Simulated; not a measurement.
Po, 84 electrons, occupied as [Xe] 4f14 5d10 6p4 7p2 (not the ground configuration).

Method: scalar-relativistic Kohn-Sham, LDA (Slater exchange, VWN5 correlation), spin-polarised, spherical densities, finite nucleus; open shells are filled with parallel spins first (spin-orbit coupling, left out, can overturn this in heavy ions); Fermi nuclear charge, rms radius 5.5628 fm; computed with a radial shooting solver on a logarithmic mesh with Libxc functionals.

Energy parts (hartree):
part                       energy
total                 -22172.2542
kinetic                25211.8986
electron-nucleus      -55442.5916
Hartree                 8449.0478
exchange-correlation    -390.6090

Orbitals (lengths in bohr, moments of r in powers of bohr; r(max) is where P^2 peaks):
orbital  occ.  eigenvalue (hartree)      <r>   <1/r>       <r^4>    r(max)
1s up       1             -3423.256  0.01555   105.1   3.143e-07  0.009489
1s down     1             -3423.254  0.01555   105.1   3.143e-07  0.009489
2s up       1             -618.3402  0.06543   24.71  0.00004488   0.05530
2s down     1             -618.3393  0.06543   24.71  0.00004488   0.05530
2p up       3             -527.9784  0.05969   21.53  0.00003779   0.04623
2p down     3             -527.9771  0.05969   21.53  0.00003779   0.04623
3s up       1             -150.4232   0.1689   9.153    0.001604    0.1560
3s down     1             -150.4221   0.1689   9.153    0.001604    0.1560
3p up       3             -124.6853   0.1712   8.237    0.001807    0.1566
3p down     3             -124.6840   0.1712   8.237    0.001807    0.1566
3d up       5             -99.12462   0.1552   7.717    0.001387    0.1275
3d down     5             -99.12346   0.1552   7.717    0.001387    0.1275
4s up       1             -35.31570   0.3704   3.957     0.03446    0.3497
4s down     1             -35.31388   0.3704   3.957     0.03446    0.3497
4p up       3             -26.87774   0.3957   3.545     0.04650    0.3698
4p down     3             -26.87576   0.3957   3.545     0.04649    0.3698
4d up       5             -17.33431   0.4145   3.192     0.06144    0.3749
4d down     5             -17.33212   0.4145   3.193     0.06143    0.3749
4f up       7              -6.85023   0.4290   2.815     0.09140    0.3341
4f down     7              -6.84784   0.4290   2.815     0.09134    0.3341
5s up       1              -6.79077   0.8084   1.697      0.7647    0.7523
5s down     1              -6.78571   0.8083   1.697      0.7634    0.7523
5p up       3              -4.37514   0.9194   1.458       1.331    0.8385
5p down     3              -4.36914   0.9186   1.459       1.323    0.8385
5d up       5              -1.68556    1.165   1.126       3.940    0.9963
5d down     5              -1.67215    1.159   1.131       3.819    0.9951
6p up       3              -0.54291    2.440  0.5203       68.34     2.139
6p down     1              -0.49181    2.453  0.5190       70.88     2.133
7p up       2              -0.07975    6.667  0.1858        3587     5.997
7p down     0              -0.05428    7.196  0.1729        5180     6.269

The highest occupied level is 7p up at -2.170 eV. The density falls to 0.001 e/bohr^3 at r = 5.80 bohr. Spin moment in Bohr magnetons: 4. The spin density at the nucleus is -0.7394 e/bohr^3 (1s -0.8783, 2s 0.2698, 3s 0.1987, 4s -0.0653, 5s -0.2644).

Time and hardware: the calculation behind this took 0.39 s on one thread (processor not recorded).
